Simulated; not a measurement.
Program: an electronic-structure code. Geometries: PBE0-D4/def2-TZVP. ΔE: electronic, gas phase. CCSD(T)/CBS is the MP2 limit (def2-TZVPP, def2-QZVPP) plus CCSD(T) − MP2 in def2-TZVPP, frozen cores. DFT in def2-TZVPP. def2 core potentials past Kr. For Te outer-core shells are correlated without core-valence functions, which leaves a few kJ/mol of doubt a bond. One conformer a species, not always the lowest.

`[CH3][AlH][Te][SiH3]` + `O[SiH2][SiH3]` → `[CH3][AlH][O][SiH2][SiH3]` + `[SiH3][TeH]`  (ligand exchange at the Al–Te bond)

Q: Is it downhill or uphill in electronic energy at CCSD(T)/CBS, and by how much? (Best estimate.)

A: The calculation gave: Downhill: ΔE = -8.2 kcal/mol.

Q: What do these levels give: PBE-D4, PBE0-D4, PBE, HF/def2-TZVPP, SCS-MP2/def2-TZVPP, CCSD/def2-TZVPP, CCSD(T)/def2-TZVPP, HF/def2-QZVPP, MP2/def2-QZVPP, SCS-MP2/def2-QZVPP, HF/CBS(def2), MP2/CBS(def2)? (Best estimate.)

A: The calculation gave: PBE-D4 -6.2, PBE0-D4 -6.3, PBE -6.3, HF/def2-TZVPP -11.9, SCS-MP2/def2-TZVPP -9.5, CCSD/def2-TZVPP -10.2, CCSD(T)/def2-TZVPP -9.3, HF/def2-QZVPP -12.5, MP2/def2-QZVPP -7.1, SCS-MP2/def2-QZVPP -9.1, HF/CBS(def2) -12.6, MP2/CBS(def2) -6.4 kcal/mol.

Largest T1 diagnostic among the species: 0.012.

In def2-TZVPP, CCSD(T) changes the Hartree–Fock value by +2.5 kcal/mol (the triples alone add +0.8 kcal/mol) and MP2 changes it by +4.3 kcal/mol.

Wall-clock times of runs on species here (6 to 14 atoms): PBE-D4/def2-TZVPP single point (4 runs), 1.8 to 4.3 s each on 2 to 4 threads; CCSD(T)/def2-TZVPP single point (4 runs), 2.4 s to 18 min each on 2 to 4 threads, plus one NVIDIA H100 GPU for one of the runs. They ran on AMD EPYC 7R13 or Arm Neoverse V1 (where recorded). Some hosts and some GPUs were shared with other jobs. The program was a development build.
